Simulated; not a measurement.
Values are calculated unless marked as measured or tabulated.
All-electron atom: the curium ion Cm2+ in [Rn] 5f7 6f1 (not the ground configuration). Code: a radial shooting solver on a logarithmic mesh with Libxc functionals. Model: non-relativistic Kohn-Sham, BP86, spin-polarised, spherical densities, point nucleus; open shells are filled with parallel spins first (spin-orbit coupling, left out, can overturn this in heavy ions); relativity is left out, which matters for an element this heavy.

Normalised radial functions P(r) = r R(r), r in bohr:

r	6s up	5f up	5f down
0.003235	0.0835	0.0000	0.0000
0.003827	0.0926	0.0000	0.0000
0.004491	0.1011	0.0000	0.0000
0.005312	0.1089	0.0000	0.0000
0.006284	0.1150	0.0000	0.0000
0.007374	0.1179	0.0000	0.0000
0.008723	0.1169	0.0001	0.0001
0.01032	0.1099	0.0002	0.0002
0.01221	0.0955	0.0003	0.0003
0.01432	0.0735	0.0006	0.0006
0.01695	0.0408	0.0010	0.0010
0.02004	-0.0014	0.0019	0.0019
0.02352	-0.0486	0.0033	0.0033
0.02783	-0.1011	0.0059	0.0059
0.03292	-0.1492	0.0104	0.0103
0.03894	-0.1823	0.0178	0.0177
0.04569	-0.1890	0.0293	0.0290
0.05405	-0.1595	0.0480	0.0475
0.06394	-0.0879	0.0765	0.0757
0.07504	0.0136	0.1155	0.1143
0.08876	0.1342	0.1717	0.1699
0.105	0.2329	0.2442	0.2416
0.1242	0.2663	0.3300	0.3264
0.1458	0.2077	0.4157	0.4111
0.1724	0.0512	0.4942	0.4886
0.204	-0.1560	0.5383	0.5320
0.2394	-0.3202	0.5247	0.5182
0.2831	-0.3664	0.4311	0.4251
0.3349	-0.2325	0.2476	0.2430
0.3962	0.0479	-0.0145	-0.0167
0.465	0.3412	-0.3065	-0.3058
0.55	0.5265	-0.6103	-0.6053
0.6507	0.4734	-0.8574	-0.8475
0.7635	0.1924	-1.0002	-0.9858
0.9032	-0.2424	-1.0365	-1.0197
1.068	-0.6596	-0.9684	-0.9539
1.264	-0.9208	-0.8276	-0.8214
1.483	-0.9714	-0.6599	-0.6658
1.755	-0.8446	-0.4806	-0.4978
2.076	-0.6168	-0.3214	-0.3446
2.436	-0.3905	-0.2009	-0.2242
2.881	-0.2031	-0.1106	-0.1295
3.408	-0.0870	-0.0538	-0.0668
4.032	-0.0302	-0.0229	-0.0305
4.731	-0.0089	-0.0088	-0.0126
5.597	-0.0019	-0.0027	-0.0042
6.621	-0.0003	-0.0006	-0.0011
7.77	0.0000	-0.0001	-0.0002
9.191	0.0000	0.0000	0.0000
10.87	0.0000	0.0000	0.0000
12.86	0.0000	0.0000	0.0000
15.09	0.0000	0.0000	0.0000
17.85	0.0000	0.0000	0.0000

6s up: eigenvalue -58.131 eV, 5 radial nodes at r = 0.0199, 0.0736, 0.180, 0.386, 0.825 bohr, <r> = 1.56 bohr, 90 % of the charge inside 2.20 bohr. 5f up: eigenvalue -34.206 eV, 1 radial node at r = 0.393 bohr, <r> = 1.10 bohr, 90 % of the charge inside 1.71 bohr. 5f down (empty): eigenvalue -29.878 eV, 1 radial node at r = 0.392 bohr, <r> = 1.12 bohr, 90 % of the charge inside 1.78 bohr.

The run behind this took 0.28 s of wall time on one thread (processor not recorded).
